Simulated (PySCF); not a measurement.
# Nuclear repulsion and electron count by hand

System: CaCl (SMILES [Cl][Ca]), doublet, geometry from GFN2-xTB (such geometries of metal compounds can be far from the true shape) (the spin is typed, not shown lowest). Level: DF-B3LYP/6-311++G** (PySCF). Sums are taken with unrounded values, so a last digit can differ.

Coordinates (Å):

```
atom        x        y         z
----  -------  -------  --------
Ca1   0.00000  0.00000  -1.08675
Cl2   0.00000  0.00000   1.27853
```

Question: Work out the nuclear repulsion energy and the numbers of alpha and beta electrons.

Answer: In atomic units each pair adds Z_i Z_j / r_ij, with r in bohr (1 bohr = 0.529177 Å).
| pair | r (Å) | r (bohr) | Z_i Z_j | term (Eh) |
|---|---|---|---|---|
| Ca1-Cl2 | 2.3653 | 4.4697 | 340 | 76.0674 |
The sum is 76.0674 Eh; PySCF gives 76.0674 Eh. The atomic numbers add up to 37, so at charge +0 there are 37 electrons; multiplicity 2 means 1 unpaired, so 19 alpha and 18 beta.
